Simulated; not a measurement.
A set of 12 reactions (ligand exchange), with CCSD(T)/CBS values in kJ/mol:

| reaction | ΔE |
| --- | --- |
| `O[SiH](Cl)[S][GeH2][Cl]` + H₂Se → `[Cl][GeH2][SeH]` + `O[SiH](S)Cl` | 3.3 |
| `[CH3][AlH][O][SiH2][GaH2]` + CH₃NH₂ → `CN[SiH2][GaH2]` + `[CH3][AlH][OH]` | 56.8 |
| `C[N](C)[Ga]([OH])[SH]` + HCl → `C[N](C)[Ga]([OH])[Cl]` + H₂S | -34.4 |
| `[SiH3]N[SiH2][SeH]` + `OCF` → `FCO[SiH2][SeH]` + `N[SiH3]` | -26.3 |
| `[CH3][Ge]([CH3])([OH])[F]` + HCl → `[CH3][Ge]([CH3])([F])[Cl]` + H₂O | -41.2 |
| `B[C@H]1C[Si@H]1Cl` + `C=C(O)[SiH3]` → `BOC(=C)[SiH3]` + `Cl[SiH]1CC1` | -89.9 |
| `FC(I)[CH2][GaH2]` + `PP` → `P[PH][GaH2]` + `CC(F)I` | -53.4 |
| `C[BH][AlH][F]` + `OC=[Se]` → `CBOC=[Se]` + `[F][AlH2]` | -161.2 |
| `C[SiH](F)CS` + NH₃ → `C[SiH](N)CS` + H–F | 88.4 |
| `O=C[SiH2]Cl` + `N[SiH2][SiH3]` → `[SiH3][SiH2]N[SiH2]Cl` + `C=O` | -94.6 |
| `CB[NH][AlH][CH3]` + `BO` → `B[O][AlH][CH3]` + `CBN` | -61.8 |
| `C[SiH](F)CS` + PH₃ → `C[SiH](F)P` + CH₃SH | -13.4 |

Gas-phase electronic energies from the program, PBE0-D4/def2-TZVP geometries. CBS: MP2 limit from def2 TZ/QZ plus the TZ coupled-cluster correction, frozen cores. This one scheme is used for every species. Functionals use def2-TZVPP. B3LYP here is the variant with VWN-RPA as its local correlation; programs differ in this. Elements past krypton have def2 core potentials. For Ga, Ge, I, Se outer-core shells are correlated without core-valence functions, which leaves a few kJ/mol of doubt a bond. Scalar relativity is left out up to krypton. One conformer a species, not always the lowest. Close contacts that the SMILES don't draw, and that count in the energies: Ga···I 3.02 Å in `FC(I)[CH2][GaH2]`.

(1) Give the mean, mean absolute and largest difference (level minus CCSD(T)/CBS, kJ/mol) for: PBE0-D4, B3LYP-D4, ωB97X-V, ωB97M-V, B2PLYP, PBE, PBE0, HF/def2-TZVPP, SCS-MP2/def2-TZVPP, HF/def2-QZVPP, MP2/def2-QZVPP, SCS-MP2/def2-QZVPP, HF/CBS(def2), MP2/CBS(def2). (An estimate is asked.)

The largest T1 diagnostic in the set is 0.017, for `CBOC=[Se]` (customary mark 0.02).

CCSD(T)/CBS is a level of theory with its own doubt, and the functionals carry their triple-zeta basis error, so these figures describe this set and don't rank the functionals.

Results:

(1) The program gave:
| level | mean | mean absolute | largest |
| --- | --- | --- | --- |
| PBE0-D4 | 0.3 | 4.3 | 11.6 |
| B3LYP-D4 | -0.3 | 2.1 | -5.3 |
| ωB97X-V | 0.0 | 2.3 | 4.8 |
| ωB97M-V | 0.2 | 1.6 | 3.5 |
| B2PLYP | -0.7 | 4.0 | 8.1 |
| PBE | 1.8 | 7.0 | 20.4 |
| PBE0 | 0.3 | 5.7 | 15.3 |
| HF/def2-TZVPP | -3.1 | 9.6 | 19.8 |
| SCS-MP2/def2-TZVPP | -0.5 | 2.9 | -5.7 |
| HF/def2-QZVPP | -3.1 | 10.1 | 21.2 |
| MP2/def2-QZVPP | -1.3 | 2.4 | -7.7 |
| SCS-MP2/def2-QZVPP | -0.8 | 2.3 | -5.2 |
| HF/CBS(def2) | -3.2 | 10.1 | 21.3 |
| MP2/CBS(def2) | -1.5 | 2.7 | -7.2 |

Wall times of runs on species here (2 to 14 atoms): PBE0-D4/def2-TZVPP single point (46 runs), 0.15 to 8 s each on 2 to 4 threads, plus one NVIDIA H100 GPU for 4 of the runs; wB97X-V/def2-TZVPP single point (46 runs), 0.4 to 15 s each on 2 to 4 threads, plus one NVIDIA H100 GPU for 4 of the runs; MP2/def2-QZVPP single point (31 runs), 3.5 to 43 s each on 2 to 4 threads, plus one NVIDIA H100 GPU for 8 of the runs; PBE0-D4/def2-TZVP vibrational analysis (35 runs), 0.8 s to 6.3 min each on 2 to 4 threads, plus one NVIDIA H100 GPU for 4 of the runs. They ran on various AMD EPYC, Arm Neoverse and Intel Xeon processors (where recorded). Some hosts and some GPUs were shared, so the times are rough. The program was a development build.
